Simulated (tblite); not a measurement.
Species: C6H11NOSi.
Atom-mapped SMILES: `[CH3:1][CH:2]([CH3:3])[O:4][SiH2:5]/[CH:6]=[CH:7]/[C:8]#[N:9]` (hydrogens: H10, H11, H12 on C1; H13 on C2; H14, H15, H16 on C3; H17, H18 on Si5; H19 on C6; H20 on C7)

Structure optimised with GFN2-xTB, isolated species.

(1) What internal coordinates does the optimisation give?

## Answers

(1) 
| bond | length (Å) | order |
| --- | --- | --- |
| C1–C2, C2–C3 | 1.525 | single |
| C2–O4 | 1.406 | single |
| O4–Si5 | 1.612 | single |
| Si5–C6 | 1.878 | single |
| C6=C7 | 1.334 | double |
| C7–C8 | 1.407 | single |
| C8≡N9 | 1.148 | triple |
| C1–H10 and 5 like bonds | 1.087 | single |
| C2–H13 | 1.099 | single |
| Si5–H17, Si5–H18 | 1.468 | single |
| C6–H19 | 1.082 | single |
| C7–H20 | 1.082 | single |

Bonds in one row agree within 0.01 Å and their mean is given. Orders are formal, as drawn. A selection of angles:
| angle | degrees |
| --- | --- |
| C2–C1–H10 | 109.7 |
| H10–C1–H11 | 109.1 |
| C1–C2–C3 | 111.5 |
| C1–C2–O4 | 107.8 |
| C1–C2–H13 | 109.4 |
| C3–C2–O4 | 110.2 |
| O4–C2–H13 | 108.7 |
| C2–O4–Si5 | 131.2 |
| O4–Si5–C6 | 102.2 |
| O4–Si5–H17 | 113.2 |
| O4–Si5–H18 | 111.7 |
| C6–Si5–H17 | 109.8 |
| C6–Si5–H18 | 110.7 |
| H17–Si5–H18 | 109.0 |
| Si5–C6–C7 | 124.7 |
| Si5–C6–H19 | 116.8 |
| C7–C6–H19 | 118.5 |
| C6–C7–C8 | 123.0 |
| C6–C7–H20 | 121.1 |
| C8–C7–H20 | 115.9 |
| C7–C8–N9 | 179.8 |

Torsions: C1–C2–O4–Si5 -160° (antiperiplanar); C2–O4–Si5–C6 178° (antiperiplanar); O4–Si5–C6–C7 1° (synperiplanar); Si5–C6–C7–C8 180° (antiperiplanar). The mirror-image conformer, all signs reversed, is as good.

Si5 (oxygen-bound silicon) is distorted tetrahedral (angles from 102.2° to 113.2°). O4 (silyl ether oxygen) is bent (angle 131.2°). Of the pairs four or more bonds apart, O4···H20 is among the closest relative to their van der Waals radii: 2.58 Å, 95 % of the sum of Bondi's values. The C–C distances run from 1.334 Å (C6=C7, drawn double) to 1.526 Å (C1–C2, drawn single), a spread of 0.192 Å.

Point group: C1 (no symmetry element, even within 0.4 Å). Its GFN2-xTB frequencies are all real (lowest 15 cm⁻¹). The numbers are those of one conformer. 2 starts were optimised and ended at 0.00 and 0.20 kcal/mol (GFN2-xTB); the lowest of these is shown.

The numbers are calculated, not measured.

Wall times with 20 atoms in the input: GFN2-xTB harmonic vibrations run, 0.68 s; GFN2-xTB geometry optimisation, 0.82 s. They ran on one thread of Intel Xeon 6975P-C. The times give a sense of scale, and aren't a controlled comparison. The hosts were shared with other jobs.
